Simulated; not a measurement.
Reactions of CH8ClNSi2, SMILES `N[SiH2]C[SiH2]Cl`.

Calculated with an electronic-structure code (gas phase, PBE0-D4/def2-TZVP geometries, no zero-point term in ΔE). CBS: MP2 limit from def2 TZ/QZ plus the TZ coupled-cluster correction, frozen cores. This one scheme is used for every species. Elements past krypton have def2 core potentials. For Ge, Sn, Te outer-core shells are correlated without core-valence functions, which leaves a few kJ/mol of doubt a bond. Scalar relativity is left out up to krypton. Each species was taken in one conformer, which may not be the lowest.

```tsv
reaction	CCSD(T)/CBS(def2) (kJ/mol)
`N[SiH2]C[SiH2]Cl` + `[NH2][GeH2][Cl]` → `Cl[SiH2][NH][GeH2][Cl]` + `C[SiH2]N`	-57
`N[SiH2]C[SiH2]Cl` + NH₃ → `NC[SiH2]Cl` + `N[SiH3]`	107
`N[SiH2]C[SiH2]Cl` + `S[Si](Cl)(Cl)Cl` → `Cl[SiH2]S[Si](Cl)(Cl)Cl` + `C[SiH2]N`	-53
`N[SiH2]C[SiH2]Cl` + `N[SiH](N)F` → `N[SiH2]N[SiH](N)F` + `C[SiH2]Cl`	?
`N[SiH2]C[SiH2]Cl` + `O=CO` → `N[SiH2]OC=O` + `C[SiH2]Cl`	-94
`N[SiH2]C[SiH2]Cl` + `[OH][SnH3]` → `N[SiH2][O][SnH3]` + `C[SiH2]Cl`	?
`N[SiH2]C[SiH2]Cl` + `F[SiH](F)S` → `F[SiH](F)S[SiH2]Cl` + `C[SiH2]N`	?
`N[SiH2]C[SiH2]Cl` + `N[SiH2]S` → `N[SiH2]S[SiH2]N` + `C[SiH2]Cl`	-75
`N[SiH2]C[SiH2]Cl` + H₂Te → `N[SiH2][TeH]` + `C[SiH2]Cl`	-61
`N[SiH2]C[SiH2]Cl` + `C[SiH](S)Cl` → `C[SiH](Cl)S[SiH2]Cl` + `C[SiH2]N`	-56
```

(1) Fill in the missing values. (Best estimate.)

Largest T1 diagnostic: 0.016, for `O=CO`.

## Answers

(1) The calculation gave: `N[SiH2]C[SiH2]Cl` + `N[SiH](N)F` → `N[SiH2]N[SiH](N)F` + `C[SiH2]Cl`: -66.6 kJ/mol; `N[SiH2]C[SiH2]Cl` + `[OH][SnH3]` → `N[SiH2][O][SnH3]` + `C[SiH2]Cl`: -125.4 kJ/mol; `N[SiH2]C[SiH2]Cl` + `F[SiH](F)S` → `F[SiH](F)S[SiH2]Cl` + `C[SiH2]N`: -51.9 kJ/mol.

Wall-clock times of runs on species here (3 to 14 atoms): PBE0-D4/def2-TZVP relaxation (24 runs), 1.4 s to 2.5 min each on 2 to 4 threads, plus one NVIDIA H100 GPU for 5 of the runs; PBE0-D4/def2-TZVP vibrational analysis (16 runs), 1.5 s to 2.8 min each on 2 to 4 threads. They ran on various AMD EPYC, Arm Neoverse and Intel Xeon processors (where recorded). Some hosts and some GPUs were shared, and the program was a development build.
